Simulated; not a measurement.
Ne I, 10 electrons, occupied as [Ne]. Method: Dirac Kohn-Sham, BLYP, spin-unpolarised, spherical densities, point nucleus; computed with a radial shooting solver on a logarithmic mesh with Libxc functionals.

Radial electron density D(r) = 4 pi r^2 rho(r):

```
   r/bohr * D(r) (the largest magnitude, 10.9, reaches the edge; | marks zero)
 0.009409 |  *
  0.01044 |   *
  0.01168 |   *
  0.01296 |    *
  0.01438 |     *
  0.01595 |      *
   0.0177 |        *
  0.01964 |         *
  0.02197 |           *
  0.02438 |              *
  0.02705 |                *
  0.03002 |                   *
  0.03331 |                      *
  0.03725 |                         *
  0.04134 |                             *
  0.04587 |                                *
  0.05089 |                                    *
  0.05647 |                                        *
  0.06316 |                                            *
  0.07009 |                                               *
  0.07777 |                                                  *
  0.08629 |                                                    *
  0.09575 |                                                      *
   0.1071 |                                                      *
   0.1188 |                                                     *
   0.1319 |                                                   *
   0.1463 |                                                *
   0.1623 |                                             *
   0.1801 |                                        *
   0.2015 |                                    *
   0.2236 |                                *
   0.2481 |                            *
   0.2753 |                          *
   0.3054 |                          *
   0.3416 |                          *
   0.3791 |                            *
   0.4206 |                               *
   0.4667 |                                  *
   0.5179 |                                    *
   0.5792 |                                      *
   0.6427 |                                       *
   0.7132 |                                      *
   0.7913 |                                    *
   0.8781 |                                 *
   0.9821 |                            *
     1.09 |                        *
    1.209 |                   *
    1.342 |               *
    1.489 |           *
    1.652 |       *
    1.848 |     *
     2.05 |   *
    2.275 | *
    2.524 |*
    2.801 |*
    3.133 *
    3.476 *
    3.857 *
```

D(r) has 2 maxima, at r = 0.104, 0.643 bohr, and minima at 0.308 bohr, inside which lie 2.22 electrons.

Timing: the run behind this took 0.06 s (wall time) on one thread (processor not recorded).
